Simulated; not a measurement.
Geometry (Å), basis def2-TZVPD:
```xyz
2

Br     0.00000     0.00000    -0.03958
H      0.00000     0.00000     1.38525
```

Output of a run of the program:

```
WARN dft: RAYON_NUM_THREADS=1 ignored (pool sized by the plan → 1); use --threads N
Functional definition: r2SCAN
integrals: 0.01 GiB planned
471 factors; their error is unknown
mean field: 0.18 GiB planned
mean field evaluation 1: about -70055.4824 eV, gradient 1.0e1 eV
mean field evaluation 2: about -70055.7075 eV, gradient 9.3e0 eV
mean field evaluation 4: about -70056.1376 eV, gradient 2.8e-1 eV
mean field evaluation 8: about -70056.1315 eV, gradient 5.5e-3 eV
mean field evaluation 16: about -70056.1308 eV, gradient 2.2e-1 eV
mean field -70056.13145468 eV, -2574.5153452081 hartree, gradient 6.7e-5 eV, S^2 2.005640; 1 other end points of the search recorded, 0 dependent functions left out
reference -70056.13146926 eV, -2574.5153457437 hartree; 19, 17 occupied and 47, 49 virtual orbitals, 471 factors
Total energy: -70056.13146926 eV, -2574.5153457437 hartree
```

Write an input that produces this run.

One answer among several that fit: 
Input:
```yaml
crystal:
  periodic: [false, false, false]
  atoms:
    - {symbol: Br, position_ang: [-0.00000000, -0.00000000, -0.03957855]}
    - {symbol: H, position_ang: [0.00000000, 0.00000000, 1.38524928]}
basis:
  gaussian:
    orbitals: def2-TZVPD
hamiltonian:
  xc: {name: r2SCAN}
magnetization: {spin_polarized: true, initial_magnetization: 2}
```
